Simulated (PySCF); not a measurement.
From one molecule to another.

First species: C4H7ClO.
Bonds: C1–C2, C2–C3, C2–C4, C4–O5 (double), C4–Cl6. Hydrogens: H7, H8, H9 on C1; H10 on C2; H11, H12, H13 on C3.

Second species: CH5GeNOSi.
SMILES: `N#[C][GeH2][O][SiH3]`

Levels: CAM-B3LYP/def2-SVPD for dipole moment, HOMO energy, LUMO energy, HOMO–LUMO gap, static isotropic polarisability and electronic spatial extent ⟨r²⟩ about the centre of nuclear charge; TDDFT CAM-B3LYP/def2-SVPD for lowest singlet excitation; PBE0-D3(BJ)/def2-SVP for rotational constant A and rotational constant C. Geometries: PBE0-D3(BJ)/def2-SVP. All species are isolated and taken at one optimised geometry, non-relativistic unless stated. Electronic properties by PySCF.

The conformers computed, where there is a choice (atom-mapped SMILES and torsion angles):
- `[CH3:1][CH:2]([CH3:3])[C:4](=[O:5])[Cl:6]`: C1–C2–C4–O5 113°
- `[N:1]#[C:2][GeH2:3][O:4][SiH3:5]`: C2–Ge3–O4–Si5 -18°

```csv
property,column X,column Y
dipole moment,3.02 D,3.12 D
HOMO energy,-9.93 eV,-10.30 eV
LUMO energy,0.05 eV,-0.25 eV
HOMO–LUMO gap,9.98 eV,10.05 eV
lowest singlet excitation,5.17 eV,6.66 eV
static isotropic polarisability,66.6 au,72.1 au
electronic spatial extent ⟨r²⟩ about the centre of nuclear charge,783 bohr²,936 bohr²
rotational constant A,4.383 GHz,3.384 GHz
rotational constant C,1.579 GHz,1.194 GHz
```

Problem. Which column belongs to which species?

Solution. Column X is the first species and column Y the second. The first has 13 atoms and 56 electrons, the second 10 and 72.

Problem. How does each property change from the first species to the second?

Solution. dipole moment +0.10 D; HOMO energy -0.37 eV; LUMO energy -0.30 eV; HOMO–LUMO gap +0.07 eV; lowest singlet excitation +1.49 eV; static isotropic polarisability +5.5 au; electronic spatial extent ⟨r²⟩ about the centre of nuclear charge +153 bohr²; rotational constant A -0.999 GHz; rotational constant C -0.385 GHz.

On the first: The dipole equals about 10.1 × 10⁻³⁰ C·m (1 D = 3.33564 × 10⁻³⁰ C·m). The principal polarisabilities are 54.7, 66.1 and 78.9 au; their mean is the isotropic value.

On the second: In atomic units the dipole is 1.23 e·bohr (1 au = 2.5417 D). The 10 singlets span 6.66 to 8.28 eV, and their oscillator strengths add up to 0.16. Relativistic effects, spin–orbit coupling among them, are left out although an element past zinc is present.

Wall time of the runs with 10 to 13 atoms in the input: PBE0-D3(BJ)/def2-SVP geometry optimisation (2 runs), 28 to 64 s each; TDDFT CAM-B3LYP/def2-SVPD (2 runs), 32 s to 3.4 min each. They ran on one thread of Arm Neoverse V1 (where recorded). The times give a sense of scale, and aren't a controlled comparison. Some hosts were shared with other jobs.
